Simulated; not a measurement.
Two members of one family (Series BeMeX), computed with an electronic-structure code in the gas phase. The two geometries come from different levels. Binding counts from free atoms in the multiplicity of their measured ground term, without zero-point energy. A dash marks a value that wasn't run or was left out as unsound. The structures are stationary points that may keep the symmetry of their start. Remarks come from the PBE and PBE0 runs and from stability tests at other levels; not every state was tested. HOMO above LUMO (over both spins in singlets and doublets, within one spin in higher multiplets; at PBE or PBE0), or a gap under 0.15 eV within one spin, warns that the state may not be the lowest or that an electron is smeared out.

First: BeMe(CN) (singlet, charge 0, r2SCAN-D4/def2-TZVP geometry).

Cartesian coordinates in Å:
```
Be 0.1471 -0.4047 -0.2233
C -0.3623 0.9776 0.5485
H -1.1679 0.7815 1.2639
H -0.7423 1.7251 -0.1565
H 0.4469 1.4578 1.1102
C 0.6627 -1.7875 -1.0029
N 1.0157 -2.7497 -1.5399
```

| level | HOMO (eV) | LUMO (eV) | gap (eV) | vertical IE (eV) | vertical triplet (eV) | binding per atom (eV) |
| --- | --- | --- | --- | --- | --- | --- |
| PBE-D4/def2-SVP | -7.81 | -2.25 | 5.57 | – | – | 4.36 |
| PBE-D4/def2-TZVP | -7.90 | -2.33 | 5.57 | 11.27 | 5.47 | 4.34 |
| revPBE-D4/def2-TZVP | -7.84 | -2.22 | 5.62 | – | – | 4.22 |
| r2SCAN-D4/def2-TZVP | -8.19 | -2.02 | 6.17 | 11.43 | 5.49 | 4.21 |
| PBE0-D4/def2-TZVP | -9.33 | -1.43 | 7.89 | 11.76 | 5.55 | 4.22 |

Remarks: gap within one spin near zero at PBE or PBE0 (triplet).

Second: BeMe(CCH) (singlet, charge 0, PBE0-D4/def2-TZVP geometry).

```csv
atom,x (Å),y (Å),z (Å)
Be1,-0.051,0.032,-0.013
C2,-1.433,0.899,-0.385
H3,-1.200,1.913,-0.729
H4,-2.097,1.002,0.480
H5,-2.016,0.419,-1.178
C6,1.305,-0.819,0.351
C7,2.306,-1.447,0.618
H8,3.186,-2.000,0.855
```

Estimate the same table for the second.


| level | HOMO (eV) | LUMO (eV) | gap (eV) | vertical IE (eV) | vertical triplet (eV) | binding per atom (eV) |
| --- | --- | --- | --- | --- | --- | --- |
| PBE-D4/def2-SVP | -6.96 | -1.53 | 5.43 | – | – | 4.29 |
| PBE-D4/def2-TZVP | -7.03 | -1.58 | 5.46 | 10.22 | 4.85 | 4.27 |
| revPBE-D4/def2-TZVP | -6.96 | -1.47 | 5.49 | – | – | 4.16 |
| r2SCAN-D4/def2-TZVP | -7.25 | -1.26 | 5.99 | 10.28 | 4.65 | 4.19 |
| PBE0-D4/def2-TZVP | -8.21 | -0.69 | 7.52 | 10.52 | 4.74 | 4.19 |

Remarks: gap within one spin near zero at PBE or PBE0 (+1 doublet), gap within one spin near zero at PBE or PBE0 (triplet).

Wall-clock times: PBE-D4/def2-SVP single point (2 runs, 7 to 8 atoms), 0.4 s each; revPBE-D4/def2-TZVP single point (2 runs, 7 to 8 atoms), 0.6 to 0.7 s each; PBE-D4/def2-TZVP single point (6 runs, 7 to 8 atoms), 0.6 to 12 s each; r2SCAN-D4/def2-TZVP relaxation (7 atoms), 2.9 s; PBE0-D4/def2-TZVP single point (6 runs, 7 to 8 atoms), 0.7 to 21 s each; PBE0-D4/def2-TZVP relaxation (8 atoms), 3.9 s; r2SCAN-D4/def2-TZVP single point (6 runs, 7 to 8 atoms), 1.2 to 16 s each. They ran on 4 threads of Arm Neoverse V1. Launch command: `dft run in.yaml --threads 4 --pin off --events-out ev --progress --plain --max-ram 3916MiB`. Each time covers all that its run computed. The hosts were shared, so the times are rough. The program was a development build.
